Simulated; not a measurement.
Species: Ga2, charge 0, multiplicity 3. SMILES: [Ga][Ga]
Geometry: optimised at B3LYP-D3(BJ)/def2-TZVP.

Computed values are from the program. Correlated levels leave the core frozen; radicals and triplets are spin-unrestricted; no spin-orbit term is included. The frozen core is the preceding noble-gas configuration, with the filled d and f shells of earlier blocks. Non-relativistic. CBS marks a two-point X^-3 extrapolation of the correlation energy; Hartree-Fock from the larger set (for Q and 5 zeta extrapolated as (X+1)exp(-9√X)).

| Quantity | Value |
|---|---|
| atomisation energy De | 127.1 kJ/mol at CCSD(T)/CBS(cc-pVQZ,cc-pV5Z) |
| vertical ionisation energy (to the doublet) | 6.09 eV at CCSD(T)/CBS(aug-cc-pVTZ,aug-cc-pVQZ) |
| vertical electron affinity (to the quartet; negative means unbound) | 1.36 eV at CCSD(T)/CBS(aug-cc-pVTZ,aug-cc-pVQZ) |
| total energy | -3846.6775 Eh at CCSD(T)/CBS(cc-pVQZ,cc-pV5Z) |
| dipole moment | 0.00 D at CCSD(T)/aug-cc-pVDZ |
| zero-point energy | 0.9 kJ/mol at B3LYP-D3(BJ)/def2-TZVP, harmonic |
| highest harmonic wavenumber | 155 cm⁻¹ at B3LYP-D3(BJ)/def2-TZVP |
| T1 diagnostic | 0.022 at CCSD/cc-pV5Z |
